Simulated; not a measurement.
Q: Coulomb parameter of the 4f shell of the thulium ion Tm2+ in the model configuration [Xe] 4f12 5d1, as a second difference U = [E(n + 1) + E(n - 1) - 2 E(n)] / (1)^2 with all orbitals relaxed. "Bare": the charge of the atom changes with n. "Screened": the 5d shell takes up the change at fixed total charge, which measures U(4f,4f) + U(5d,5d) - 2 U(4f,5d). Calculated with a radial shooting solver on a logarithmic mesh with Libxc functionals: Dirac Kohn-Sham, BLYP, spin-unpolarised, spherical densities, finite nucleus; open shells are shared between the two j in proportion to 2j + 1; Fermi nuclear charge, rms radius 5.2256 fm. Estimate both.

A: U(bare) = 17.546 eV, U(screened by 5d) = 5.243 eV.

Cost: 5 timed runs behind this needed 0.18 to 0.2 s of wall time each (median 0.19 s), on one thread (processor not recorded).
